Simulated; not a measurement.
Results of a calculation; reference values are marked as such.
The polonium ion Po19+, configuration [Kr] 4d10 4f14 5s2 5p3. Code: a radial shooting solver on a logarithmic mesh with Libxc functionals. Model: scalar-relativistic Kohn-Sham, LDA (Slater exchange, VWN5 correlation), spin-polarised, spherical densities, finite nucleus; open shells are filled with parallel spins first (spin-orbit coupling, left out, can overturn this in heavy ions); Fermi nuclear charge, rms radius 5.5628 fm.

Radial electron density D(r) = 4 pi r^2 rho(r):

r (bohr)  D(r) (e/bohr)   spin D(r)
0.000891          11.78   -0.000112
0.001013          14.13   -0.000124
0.00116           17.10   -0.000133
0.001329          20.60   -0.000133
0.001511          24.46   -0.000118
0.001731          29.22  -0.0000765
0.001967          34.37  0.00000450
0.002254          40.59    0.000162
0.002562          47.15    0.000415
0.002935          54.86    0.000859
0.003362          63.24     0.00158
0.003821          71.61     0.00265
0.004378          80.77     0.00439
0.004976          89.37     0.00689
0.005701          98.05      0.0109
0.006531          105.8      0.0168
0.007423          111.7      0.0250
0.008505          116.1      0.0373
0.009666          118.0      0.0537
0.01107           117.7      0.0776
0.01269           115.2       0.110
0.01442           111.5       0.149
0.01652           107.3       0.201
0.01878           104.8       0.258
0.02151           105.1       0.325
0.02445           109.5       0.386
0.02801           118.8       0.439
0.03209           131.8       0.464
0.03648           144.8       0.447
0.04179           155.8       0.375
0.0475            160.1       0.262
0.05441           156.5       0.120
0.06234           145.8      0.0103
0.07085           133.8    0.000378
0.08118           125.6       0.138
0.09226           126.4       0.398
0.1057            135.8       0.709
0.1201            146.6       0.876
0.1376            150.4       0.770
0.1577            140.2       0.391
0.1792            120.1      0.0248
0.2053            98.21    -0.00204
0.2334            87.31       0.489
0.2674            89.34        1.30
0.3063            97.91        1.77
0.3482            101.0        1.45
0.3989            92.16       0.521
0.4533            74.40     -0.0491
0.5194            52.96       0.560
0.595             35.45        2.45
0.6763            24.29        4.46
0.7748            16.39        5.55
0.8806            10.77        5.07
1.009             5.999        3.47
1.147             2.849        1.86
1.314            0.9992       0.716
1.505            0.2579       0.198
1.711           0.05248      0.0426
1.96           0.006612     0.00563
2.228         0.0006293    0.000557

D(r) has 4 maxima, at r = 0.0101, 0.0479, 0.134, 0.340 bohr, and minima at 0.0199, 0.0859, 0.243 bohr, inside which lie 1.86, 10.99, 30.18 electrons.

The run behind this took 0.23 s on one thread (processor not recorded).
